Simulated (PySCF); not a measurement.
Spectrum to structure. Level of theory: TDDFT CAM-B3LYP/def2-SVPD, vertical, gas phase, core orbitals frozen in the response in PySCF 2.14.0, density-fitted response routines. Geometries: PBE0-D3(BJ)/def2-SVP, one conformer each.

```tsv
state	λ (nm)	f
S1	172.5	0.0000
S2	164.8	0.021
S3	160.0	0.0013
S4	153.8	0.0000
S5	152.6	0.093
S6	151.2	0.036
S7	148.4	0.0001
S8	148.1	0.0035
S9	140.8	0.046
S10	140.0	0.0000
```

Triplets computed (Tamm–Dancoff): 6.85, 7.27, 7.52, 7.79 eV.

Task: Which structure fits?
A. `O[SiH]1N[SiH2]N1`
B. `[H][Si]([H])(OC)OC`
C. `CC(O)=S`
D. `F[C@H]1CC[SiH2]1`
E. `COCO[SiH3]`

Result: B. Its S1 lies at 7.19 eV; the nearest of the others has S1 at 6.90 eV. S1 is HOMO→LUMO (82%), HOMO→LUMO+3 (12%). Löwdin shares by element: HOMO oxygen 45%, silicon 18%, hydrogen 11% or more (atoms not listed hold the other 26%); LUMO carbon 28%, silicon 17%, hydrogen 9% or more (atoms not listed hold the other 46%). At the same level the other candidates give, for their lowest levels:
- `COCO[SiH3]`: 164 nm (f 0.001); 159 nm (f 0.010); 154 nm (f 0.005); 149 nm (f 0.053); 146 nm (f 0.038); HOMO -9.65, LUMO 1.15 eV
- `F[C@H]1CC[SiH2]1`: 180 nm (f 0.024); 166 nm (f 0.036); 164 nm (f 0.044); 158 nm (f 0.043); 156 nm (f 0.011); T1 6.36 eV; HOMO -9.30, LUMO 0.91 eV
- `O[SiH]1N[SiH2]N1`: 199 nm (f 0.028); 192 nm (f 0.000); 181 nm (f 0.002); 171 nm (f 0.006); 165 nm (f 0.001); T1 5.96 eV; HOMO -8.75, LUMO 0.88 eV
- `CC(O)=S`: 361 nm (f 0.000); 224 nm (f 0.183); 200 nm (f 0.142); 182 nm (f 0.012); 178 nm (f 0.020); T1 3.08 eV; HOMO -8.17, LUMO -0.50 eV

Timing: 5 timed runs behind this (TDDFT CAM-B3LYP/def2-SVPD; inputs of 8 to 13 atoms) took 27 to 61 s of wall time each (median 29 s), on one thread of Arm Neoverse V1 or Intel Xeon Platinum 8259CL (where recorded). Some hosts were shared with other jobs.
